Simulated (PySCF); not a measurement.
## Orbital energies and ionisation energy

Compound: C4H16AlNSi.
SMILES with atom numbers: `[CH3:1][N+:2]([CH3:3])([CH3:4])[AlH2-:5][CH2:6][SiH3:7]` (hydrogens: H8, H9, H10 on C1; H11, H12, H13 on C3; H14, H15, H16 on C4; H17, H18 on Al5; H19, H20 on C6; H21, H22, H23 on Si7)

Cartesian coordinates in Å at the PBE0-D3(BJ)/def2-SVP level; atoms count from 1:
```
atom  x, y, z in Å
C1    -2.3377   -0.7432   -0.4484
N2    -1.0859   -0.1058   -0.0209
C3    -1.1249    1.3347   -0.2992
C4    -0.8662   -0.3504    1.4102
Al5    0.4353   -0.9782   -1.1450
C6     2.0887    0.0952   -0.8839
Si7    2.7479    0.4942    0.8084
H8    -3.1931   -0.3426    0.1236
H9    -2.4945   -0.5630   -1.5199
H10   -2.2682   -1.8277   -0.2846
H11   -0.1930    1.8017    0.0462
H12   -1.2217    1.4952   -1.3821
H13   -1.9781    1.8109    0.2153
H14   -1.7030    0.0535    2.0069
H15   -0.7788   -1.4306    1.5866
H16    0.0631    0.1355    1.7346
H17    0.4179   -2.4473   -0.4887
H18   -0.2250   -0.8088   -2.6046
H19    2.0233    1.0299   -1.4698
H20    2.8618   -0.5150   -1.3917
H21    2.7395   -0.7010    1.7141
H22    1.8936    1.5352    1.4820
H23    4.1433    1.0447    0.8110
```

Level: B3LYP/def2-SVPD (PySCF). Frontier orbitals with their largest atomic shares (Löwdin; up to four atoms above 4 %):

```csv
orbital,ε (eV),main atoms
HOMO−3,-8.71,"C6 26 %, Si7 24 %, H21 15 %, N2 8 %"
HOMO−2,-8.22,"N2 25 %, Al5 13 %, Si7 10 %, C6 10 %"
HOMO−1,-7.16,"H17 34 %, Al5 32 %, H18 15 %, C6 9 %"
HOMO,-7.00,?
LUMO,-0.06,"Al5 13 %, C3 11 %, C1 9 %, C4 8 %"
LUMO+1,0.38,"Al5 20 %, Si7 16 %, C6 9 %, H19 6 %"
LUMO+2,0.74,"Al5 29 %, Si7 8 %, H10 7 %, C1 7 %"
```

Task: What vertical ionisation energy does ΔSCF give, and how far is −ε(HOMO) from it?

Result: ΔSCF: 8.98 eV (867 kJ/mol; threshold wavelength 138 nm); ⟨S²⟩ of the doublet left behind is 0.758, against 0.75 for a pure doublet. −ε(HOMO) is 7.00 eV, 1.98 eV below it. For the exact functional −ε(HOMO) would equal the first vertical ionisation energy; B3LYP (global hybrid, 20 % exact exchange) falls short of its own ΔSCF value by 22 %.

Task: On which atoms does the HOMO lie?

Result: C6 (sp3 carbon bound to silicon) 33 %, Al5 (aluminium bonded to C, N and 2 H) 22 %, H18 (Al–H hydrogen) 20 %, Si7 (SiH3 silicon) 9 %, so no atom holds as much as 40 %. The HOMO−1 lies 0.16 eV lower.

Task: With α = 117.8 au, estimate the like-pair dispersion coefficient by London's formula C6 = (3/4)α²I.

Result: I = 0.3301 Eh, so C6 ≈ 3430 au, a rough estimate.

Task: How many of the 10 lowest singlet excitations (vertical TDDFT, same level) lie below the ionisation energy?

Result: All 10; they run from 6.24 to 7.41 eV.

Task: Shift the occupied levels rigidly so that −ε(HOMO) equals the ΔSCF value. What binding energies result?

Result: The shift is +1.98 eV: HOMO 8.98, HOMO−1 9.14, HOMO−2 10.20, HOMO−3 10.69 eV. A rigid shift is only a rough guide to the deeper ionisations.

Task: What kinetic energy would electrons from this vertical process carry with He II light (40.814 eV)?

Result: 40.81 − 8.98 = 31.83 eV.

One conformer (not necessarily the lowest) at the PBE0-D3(BJ)/def2-SVP geometry, without solvent, vibrations or thermal averaging.

The run behind these numbers computed excited states and ΔSCF ions as well. On Arm Neoverse N1, one thread, shared host with 64 logical CPUs at a one-minute load of 61, this took 11 min wall (with the writing of density and orbital grids) and 1.1 GiB of memory at its peak.
